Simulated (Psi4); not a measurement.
C4H6 (SMILES C1[C@H]2C[C@@H]12), singlet, at a GFN2-xTB geometry. Base run: PBE/STO-3G in Psi4.

Input for Psi4:
```
memory 2 GB

molecule {
0 1
C    -0.00784167    1.11611200    0.31081817
C     0.00437126   -1.10877415    0.33611934
C     0.74234133    0.00016550   -0.34377631
C    -0.73861092   -0.00805308   -0.35162749
H    -0.01393707    1.17992953    1.39377732
H    -0.01059335    2.08133280   -0.18052822
H    -0.00115845   -1.14801157    1.42025042
H     0.01227604   -2.08489068   -0.13315037
H     1.50009494   -0.00423893   -1.09685445
H    -1.48824206   -0.02082279   -1.11269693
}

set {
  basis sto-3g
}

energy('pbe')
print_variables()
```

Variants of this job, named by their change:

```csv
change,ΔE vs base (mEh),SCF cycles,grid points,basis functions
base,0.000,7,212346,26
guess = huckel,0.000,10,212346,26
guess = sap,0.000,8,212348,26
dft_radial_points = 150,0.000,7,421020,26
ints_tolerance = 1e-8,0.000,7,212346,26
level_shift = 0.3,0.000,7,212346,26
soscf = true,0.000,5,212346,26
dft_radial_scheme = mura,0.000,7,215452,26
basis_guess = true,0.000,5,212346,26
guess = core,0.000,10,212346,26
scf_type = direct,1.260,11,212346,26
scf_type = mem_df,0.000,7,212346,26
dft_spherical_points = 194,-0.004,7,136368,26
```
